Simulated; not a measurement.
Cost and result up the ladder for Ru(C5H4Me)(CO)2(vinyl) (C₁₀H₁₀O₂Ru) (23 atoms). Total charge 0; singlet. Geometry: PBE-D4/def2-SVP.

| atom | x (Å) | y (Å) | z (Å) |
| --- | --- | --- | --- |
| Ru1 | -0.126 | -0.508 | 0.185 |
| C2 | 0.958 | 1.504 | 0.492 |
| C3 | 0.998 | 2.305 | 1.759 |
| C4 | 1.919 | 0.536 | 0.061 |
| C5 | 1.551 | 0.079 | -1.262 |
| C6 | 0.369 | 0.777 | -1.651 |
| C7 | -0.020 | 1.639 | -0.572 |
| H8 | -0.020 | 2.538 | 2.126 |
| H9 | 1.520 | 3.270 | 1.586 |
| H10 | 1.540 | 1.767 | 2.560 |
| H11 | 2.797 | 0.210 | 0.633 |
| H12 | 2.095 | -0.656 | -1.868 |
| H13 | -0.174 | 0.640 | -2.594 |
| H14 | -0.875 | 2.326 | -0.569 |
| C15 | -1.245 | -0.441 | 1.661 |
| O16 | -1.936 | -0.359 | 2.596 |
| C17 | 0.381 | -2.243 | 0.600 |
| O18 | 0.744 | -3.321 | 0.856 |
| C19 | -1.741 | -1.219 | -0.910 |
| C20 | -2.006 | -2.455 | -1.373 |
| H21 | -2.458 | -0.412 | -1.164 |
| H22 | -1.372 | -3.330 | -1.156 |
| H23 | -2.899 | -2.646 | -1.997 |

The program on 4 threads of Arm Neoverse V2 on a shared host. Times are rough, and most runs start from the orbitals of an earlier one. PBE0-D4/def2-TZVP serves as the yardstick here, not as an exact answer. Differences are given only for rows in sets of like size (and for xTB, whose basis is part of the method), since another set adds its own error. Binding counts from free atoms at the same level (Ru quintet, C triplet, H doublet, O triplet; other spins of the atoms weren't run), without zero-point energy or a counterpoise term.

In the def2 sets Ru takes a core potential; there is no spin–orbit coupling. Correlated methods freeze 12 core orbitals; core or outer-core shells of Ru are correlated, in sets that lack core-valence functions. The rows differ in basis, and correlated rows in double-zeta sets carry the largest basis error.

Correlated methods converge slowly with the basis, most of all in double-zeta sets.

```tsv
level	functions	wall time	binding energy per atom (eV)	difference from PBE0-D4/def2-TZVP (eV)	remarks
PBE-D4/def2-SVP	249	7 s	5.20	–	–
LDA (SPW92)/def2-TZVP	472	8 s	5.77	0.81	–
MP2/def2-SVP	249	12 s	4.94	–	test for broken spin undecided
PBE0-D4/def2-SVP	249	12 s	5.03	–	–
PBE-D4/def2-TZVP	472	14 s	5.14	0.17	–
r2SCAN-D4/def2-TZVP	472	28 s	4.97	0.00	–
PBE0-D4/def2-TZVP	472	31 s	4.97	0.00	–
B97M-V/def2-TZVP (with forces)	472	71 s	4.90	-0.06	–
```
